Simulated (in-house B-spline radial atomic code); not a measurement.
Whole-atom quantities along the 51-electron series, configuration 1s2 2s2 2p6 3s2 3p6 3d10 4s2 4p6 4d10 4f5/2(5). Breit and QED terms are first order and not part of the total energy; the density at the nucleus is averaged over the nuclear charge. Computed with a radial B-spline atomic code at the basis-set limit: Dirac-Hartree-Fock, jj configuration that fills j = l - 1/2 first, finite nuclei.

For ions that NIST doesn't list, the configuration is carried over from the isoelectronic series.

```json
{"ion": "Rf53+", "Z": "104", "E/Z² (Eh)": "-3.3992", "Σ<r²> (bohr²)": "2.1849", "n(0)/Z³ (bohr⁻³)": "12.939", "Lamb diamagnetic shielding (ppm)": "15988.7", "repulsion over attraction": "0.080965", "Breit energy (eV)": "1539.79", "vacuum polarisation (eV)": "-465.43"}
{"ion": "Db54+", "Z": "105", "E/Z² (Eh)": "-3.4172", "Σ<r²> (bohr²)": "2.1238", "n(0)/Z³ (bohr⁻³)": "13.693", "Lamb diamagnetic shielding (ppm)": "16289.9", "repulsion over attraction": "0.079847", "Breit energy (eV)": "1596.35", "vacuum polarisation (eV)": "-496.57"}
{"ion": "Sg55+", "Z": "106", "E/Z² (Eh)": "-3.4354", "Σ<r²> (bohr²)": "2.065", "n(0)/Z³ (bohr⁻³)": "14.5", "Lamb diamagnetic shielding (ppm)": "16598.9", "repulsion over attraction": "0.078734", "Breit energy (eV)": "1654.75", "vacuum polarisation (eV)": "-529.95"}
{"ion": "Bh56+", "Z": "107", "E/Z² (Eh)": "-3.4539", "Σ<r²> (bohr²)": "2.0084", "n(0)/Z³ (bohr⁻³)": "15.366", "Lamb diamagnetic shielding (ppm)": "16916.4", "repulsion over attraction": "0.077626", "Breit energy (eV)": "1715.08", "vacuum polarisation (eV)": "-565.75"}
{"ion": "Hs57+", "Z": "108", "E/Z² (Eh)": "-3.4727", "Σ<r²> (bohr²)": "1.9539", "n(0)/Z³ (bohr⁻³)": "16.325", "Lamb diamagnetic shielding (ppm)": "17243.2", "repulsion over attraction": "0.07652", "Breit energy (eV)": "1777.45", "vacuum polarisation (eV)": "-604.32"}
{"ion": "Mt58+", "Z": "109", "E/Z² (Eh)": "-3.4916", "Σ<r²> (bohr²)": "1.9015", "n(0)/Z³ (bohr⁻³)": "17.21", "Lamb diamagnetic shielding (ppm)": "17577.4", "repulsion over attraction": "0.075426", "Breit energy (eV)": "1841.75", "vacuum polarisation (eV)": "-644.92"}
{"ion": "Ds59+", "Z": "110", "E/Z² (Eh)": "-3.511", "Σ<r²> (bohr²)": "1.851", "n(0)/Z³ (bohr⁻³)": "18.205", "Lamb diamagnetic shielding (ppm)": "17922", "repulsion over attraction": "0.074333", "Breit energy (eV)": "1908.26", "vacuum polarisation (eV)": "-688.74"}
{"ion": "Rg60+", "Z": "111", "E/Z² (Eh)": "-3.5307", "Σ<r²> (bohr²)": "1.8022", "n(0)/Z³ (bohr⁻³)": "19.361", "Lamb diamagnetic shielding (ppm)": "18278.5", "repulsion over attraction": "0.073238", "Breit energy (eV)": "1977.15", "vacuum polarisation (eV)": "-736.37"}
{"ion": "Cn61+", "Z": "112", "E/Z² (Eh)": "-3.5507", "Σ<r²> (bohr²)": "1.7552", "n(0)/Z³ (bohr⁻³)": "20.546", "Lamb diamagnetic shielding (ppm)": "18645.3", "repulsion over attraction": "0.072148", "Breit energy (eV)": "2048.36", "vacuum polarisation (eV)": "-787.22"}
{"ion": "Fl63+", "Z": "114", "E/Z² (Eh)": "-3.5919", "Σ<r²> (bohr²)": "1.6661", "n(0)/Z³ (bohr⁻³)": "23.207", "Lamb diamagnetic shielding (ppm)": "19415.6", "repulsion over attraction": "0.069972", "Breit energy (eV)": "2198.39", "vacuum polarisation (eV)": "-900.93"}
{"ion": "Mc64+", "Z": "115", "E/Z² (Eh)": "-3.6132", "Σ<r²> (bohr²)": "1.6238", "n(0)/Z³ (bohr⁻³)": "24.753", "Lamb diamagnetic shielding (ppm)": "19821.6", "repulsion over attraction": "0.068882", "Breit energy (eV)": "2277.54", "vacuum polarisation (eV)": "-964.88"}
{"ion": "Lv65+", "Z": "116", "E/Z² (Eh)": "-3.6349", "Σ<r²> (bohr²)": "1.583", "n(0)/Z³ (bohr⁻³)": "26.339", "Lamb diamagnetic shielding (ppm)": "20240.7", "repulsion over attraction": "0.067797", "Breit energy (eV)": "2359.48", "vacuum polarisation (eV)": "-1033.26"}
{"ion": "Ts66+", "Z": "117", "E/Z² (Eh)": "-3.6571", "Σ<r²> (bohr²)": "1.5435", "n(0)/Z³ (bohr⁻³)": "28.105", "Lamb diamagnetic shielding (ppm)": "20676", "repulsion over attraction": "0.066708", "Breit energy (eV)": "2444.54", "vacuum polarisation (eV)": "-1107.45"}
{"ion": "Og67+", "Z": "118", "E/Z² (Eh)": "-3.6798", "Σ<r²> (bohr²)": "1.5053", "n(0)/Z³ (bohr⁻³)": "30.013", "Lamb diamagnetic shielding (ppm)": "21127.7", "repulsion over attraction": "0.06562", "Breit energy (eV)": "2532.81", "vacuum polarisation (eV)": "-1187.58"}
```

Q: With what power of Z does the column «Breit energy (eV)» change over this range?

A: A fit of the logarithm of its size against log Z from Z = 104 to 118 has slope 3.94.

Run times: 14 timed runs behind this needed 0.42 to 0.69 s of wall time each (median 0.55 s), on one thread (processor not recorded).
